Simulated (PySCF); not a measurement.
A compound of formula C18H23I has these computed shifts in ppm, with the number of atoms in brackets (GIAO KT3/pcSseg-1 (def2-SVP on I), gas phase, PySCF SCF with an in-house response code, fitting set def2-universal-JFIT, grid level 2, non-relativistic but for scalar-relativistic core potentials on heavy atoms, on the GFN2-xTB geometry; 13C, 1H against isolated TMS).

1H: 2.73 (2), 2.68 (2), 2.22 (2), 1.93 (2), 1.92 (2), 1.91 (2), 1.85 (1), 1.83 (2), 1.72 (1), 1.71 (2), 1.61 (1), 1.58 (2), 1.47 (2)
13C: 79.3 (1), 62.6 (1), 56.5 (2), 50.1 (2), 49.1 (2), 49.0 (1), 43.6 (1), 42.6 (2), 42.6 (1), 42.5 (2), 39.7 (1), 39.1 (1), 33.5 (1)

Which structure gave them?

I[C@@]12C[C@@H]3[C@H]4C[C@@H]5[C@H]6C[C@H]7C[C@@H]5[C@@H]3[C@@](C7)(C1)[C@H]6[C@H]4C2. Other isomers were not compared.

Cost: the KT3/pcSseg-1 I:def2-SVP NMR shielding run behind this (42 atoms in its input) took 1.8 min of wall time on one thread of Arm Neoverse V1, with a peak memory of 0.7 GiB. The host was shared with other jobs.
